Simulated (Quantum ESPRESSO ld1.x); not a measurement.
Input file for ld1.x (Quantum ESPRESSO 7.5):

```
 &input
    atom='Am',
    iswitch=1,
    rel=1,
    lsd=1,
    dft='SLA-VWN',
    config='[Kr] 4d10 4f14 5s2 5p0 6s0',
    verbosity='high',
    prefix='ld1',
    max_out_wfc=37,
    file_charge='ld1.rho',
 /
```

Output:

```
     Program LD1 v.7.5 starts

     --------------------------- All-electron run ----------------------------

     scalar relativistic calculation

     atomic number is 95.00
     dft =SLA-VWN   lsd =1 sic =0 latt =0  beta=0.20 tr2=1.0E-14
     Exchange-correlation= SLA-VWN
                           (   1   2   0   0   0   0   0)
     mesh =2145 r(mesh) =  99.29777 a.u. xmin = -8.00 dx = 0.00800
     1 Ry =  13.60569312 eV, c = 137.03599908

     n l     nl                  e(Ry)          e(Ha)          e(eV)
     1 0     1S 1( 1.00)   -9304.866927033   -4652.433463517-126599.1639595
     2 0     2S 1( 1.00)   -1821.687037077    -910.843518539 -24785.3147926
     2 1     2P 1( 3.00)   -1508.212986484    -754.106493242 -20520.2830582
     3 0     3S 1( 1.00)    -518.230604979    -259.115302490  -7050.8865783
     3 1     3P 1( 3.00)    -431.868484333    -215.934242167  -5875.8700673
     4 0     4S 1( 1.00)    -185.689475116     -92.844737558  -2526.4340146
     4 1     4P 1( 3.00)    -157.172732651     -78.586366326  -2138.4439678
     3 2     3D 1( 5.00)    -361.221729181    -180.610864590  -4914.6719966
     4 2     4D 1( 5.00)    -130.071129464     -65.035564732  -1769.7078717
     4 3     4F 1( 7.00)    -102.056412970     -51.028206485  -1388.5482361
     5 0     5S 1( 1.00)     -89.804947412     -44.902473706  -1221.8585554
     5 1     5P 1( 0.00)     -79.177926310     -39.588963155  -1077.2705675
     6 0     6S 1( 0.00)     -53.525868693     -26.762934346   -728.2565436
     1 0     1S 2( 1.00)   -9304.866927033   -4652.433463517-126599.1639595
     2 0     2S 2( 1.00)   -1821.687037077    -910.843518539 -24785.3147926
     2 1     2P 2( 3.00)   -1508.212986484    -754.106493242 -20520.2830582
     3 0     3S 2( 1.00)    -518.230604979    -259.115302490  -7050.8865783
     3 1     3P 2( 3.00)    -431.868484333    -215.934242167  -5875.8700673
     4 0     4S 2( 1.00)    -185.689475116     -92.844737558  -2526.4340146
     4 1     4P 2( 3.00)    -157.172732651     -78.586366326  -2138.4439678
     3 2     3D 2( 5.00)    -361.221729181    -180.610864590  -4914.6719966
     4 2     4D 2( 5.00)    -130.071129464     -65.035564732  -1769.7078717
     4 3     4F 2( 7.00)    -102.056412970     -51.028206485  -1388.5482361
     5 0     5S 2( 1.00)     -89.804947412     -44.902473706  -1221.8585554
     5 1     5P 2( 0.00)     -79.177926310     -39.588963155  -1077.2705675
     6 0     6S 2( 0.00)     -53.525868693     -26.762934346   -728.2565436

     final scf error:  6.8E-15 reached in  24 iterations

     Etot =  -59742.547914 Ry,  -29871.273957 Ha, -812838.773303 eV
     Total magnetization:    0.00 Bohr mag.

     Ekin =   71555.250778 Ry,   35777.625389 Ha,  973558.783423 eV
     Encl = -147676.307643 Ry,  -73838.153822 Ha,-2009238.523333 eV
     Eh   =   17269.945659 Ry,    8634.972830 Ha,  234969.580893 eV
     Exc  =    -891.436708 Ry,    -445.718354 Ha,  -12128.614286 eV

     normalization and overlap integrals

     s(1S/1S) =  1.000000  <r> =   0.0130  <r2> =    0.0002  r(max) =   0.0076
     s(1S/2S) = -0.058825
     s(1S/3S) = -0.025677
     s(1S/4S) = -0.013225
     s(1S/5S) = -0.007464
     s(1S/6S) = -0.005021
     s(2S/2S) =  1.000000  <r> =   0.0545  <r2> =    0.0035  r(max) =   0.0459
     s(2S/3S) = -0.017034
     s(2S/4S) = -0.008332
     s(2S/5S) = -0.004641
     s(2S/6S) = -0.003107
     s(2P/2P) =  1.000000  <r> =   0.0513  <r2> =    0.0032  r(max) =   0.0397
     s(2P/3P) = -0.012693
     s(2P/4P) = -0.005950
     s(2P/5P) = -0.003334
     s(3S/3S) =  1.000000  <r> =   0.1406  <r2> =    0.0227  r(max) =   0.1298
     s(3S/4S) = -0.006222
     s(3S/5S) = -0.003316
     s(3S/6S) = -0.002189
     s(3P/3P) =  1.000000  <r> =   0.1456  <r2> =    0.0246  r(max) =   0.1340
     s(3P/4P) = -0.005090
     s(3P/5P) = -0.002725
     s(4S/4S) =  1.000000  <r> =   0.3013  <r2> =    0.1023  r(max) =   0.2888
     s(4S/5S) = -0.002463
     s(4S/6S) = -0.001556
     s(4P/4P) =  1.000000  <r> =   0.3246  <r2> =    0.1195  r(max) =   0.3079
     s(4P/5P) = -0.002079
     s(3D/3D) =  1.000000  <r> =   0.1325  <r2> =    0.0205  r(max) =   0.1097
     s(3D/4D) = -0.003766
     s(4D/4D) =  1.000000  <r> =   0.3334  <r2> =    0.1274  r(max) =   0.3104
     s(4F/4F) =  1.000000  <r> =   0.3208  <r2> =    0.1188  r(max) =   0.2645
     s(5S/5S) =  1.000000  <r> =   0.5744  <r2> =    0.3673  r(max) =   0.5701
     s(5S/6S) = -0.001164
     s(5P/5P) =  1.000000  <r> =   0.6219  <r2> =    0.4320  r(max) =   0.6176
     s(6S/6S) =  1.000000  <r> =   0.9403  <r2> =    0.9833  r(max) =   0.9745
     s(1S/1S) =  1.000000  <r> =   0.0130  <r2> =    0.0002  r(max) =   0.0076
     s(1S/2S) = -0.058825
     s(1S/3S) = -0.025677
     s(1S/4S) = -0.013225
     s(1S/5S) = -0.007464
     s(1S/6S) = -0.005021
     s(2S/2S) =  1.000000  <r> =   0.0545  <r2> =    0.0035  r(max) =   0.0459
     s(2S/3S) = -0.017034
     s(2S/4S) = -0.008332
     s(2S/5S) = -0.004641
     s(2S/6S) = -0.003107
     s(2P/2P) =  1.000000  <r> =   0.0513  <r2> =    0.0032  r(max) =   0.0397
     s(2P/3P) = -0.012693
     s(2P/4P) = -0.005950
     s(2P/5P) = -0.003334
     s(3S/3S) =  1.000000  <r> =   0.1406  <r2> =    0.0227  r(max) =   0.1298
     s(3S/4S) = -0.006222
     s(3S/5S) = -0.003316
     s(3S/6S) = -0.002189
     s(3P/3P) =  1.000000  <r> =   0.1456  <r2> =    0.0246  r(max) =   0.1340
     s(3P/4P) = -0.005090
     s(3P/5P) = -0.002725
     s(4S/4S) =  1.000000  <r> =   0.3013  <r2> =    0.1023  r(max) =   0.2888
     s(4S/5S) = -0.002463
     s(4S/6S) = -0.001556
     s(4P/4P) =  1.000000  <r> =   0.3246  <r2> =    0.1195  r(max) =   0.3079
     s(4P/5P) = -0.002079
     s(3D/3D) =  1.000000  <r> =   0.1325  <r2> =    0.0205  r(max) =   0.1097
     s(3D/4D) = -0.003766
     s(4D/4D) =  1.000000  <r> =   0.3334  <r2> =    0.1274  r(max) =   0.3104
     s(4F/4F) =  1.000000  <r> =   0.3208  <r2> =    0.1188  r(max) =   0.2645
     s(5S/5S) =  1.000000  <r> =   0.5744  <r2> =    0.3673  r(max) =   0.5701
     s(5S/6S) = -0.001164
     s(5P/5P) =  1.000000  <r> =   0.6219  <r2> =    0.4320  r(max) =   0.6176
     s(6S/6S) =  1.000000  <r> =   0.9403  <r2> =    0.9833  r(max) =   0.9745

     ------------------------ End of All-electron run ------------------------
```

Run on one thread of a shared host, so times are rough (Intel(R) Xeon(R) Processor @ 2.60GHz): 0.91 s of CPU time, 1.1 s wall, 24 iterations on 2145 mesh points.
